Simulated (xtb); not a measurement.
Here is a job for xtb.
```
$ xtb mol.xyz --gfn 1 --chrg 1 --uhf 1 --hess --json

# file mol.xyz
15

O      1.58426261     0.87244591    -0.69385620
S      0.62846265     0.41611043     0.25219912
O      0.77092695     0.68694499     1.63898277
C     -1.10509964     0.92985171    -0.31407686
C     -1.57533113    -0.32285741    -0.99232587
C     -1.15979275    -1.48809120    -0.10526657
C      0.33548013    -1.43942329     0.00523214
H     -1.60648182     1.16065827     0.62430257
H     -1.01402086     1.80610178    -0.95092812
H     -2.66486713    -0.26981489    -1.11531638
H     -1.13880551    -0.41867607    -1.98892930
H     -1.45046683    -2.45498247    -0.53614791
H     -1.62989171    -1.41450173     0.87786405
H      0.76419537    -1.97151335     0.85067432
H      0.87187997    -1.64704436    -0.91909486
```

What does this run give for the total energy, zero-point energy, partial charges in atom order, harmonic frequencies (imaginary ones negative)?


| Property | Result |
|---|---|
| total energy | -25.2222 Eh |
| zero-point energy | 72.6 kcal/mol |
| partial charges in atom order | O1 -0.24, S2 0.49, O3 -0.24, C4 0.07, C5 -0.05, C6 -0.05, C7 0.07, H8 0.12, H9 0.13, H10 0.14, H11 0.09, H12 0.14, H13 0.09, H14 0.13, H15 0.12 |
| harmonic frequencies (imaginary ones negative) | -47, 179, 263, 287, 287, 315, 419, 494, 504, 549, 764, 766, 814, 881, 895, 928, 959, 982, 1063, 1074, 1121, 1133, 1167, 1200, 1246, 1304, 1339, 1357, 1359, 1393, 1405, 2957, 2965, 3040, 3043, 3048, 3053, 3101, 3101 cm⁻¹ |

The input geometry isn't relaxed at this level: the gradient norm is 0.025 Eh/bohr, and xtb warns of a Hessian on an incompletely optimized geometry. The frequencies and zero-point energy are therefore rough, and the imaginary mode doesn't show a true saddle point.
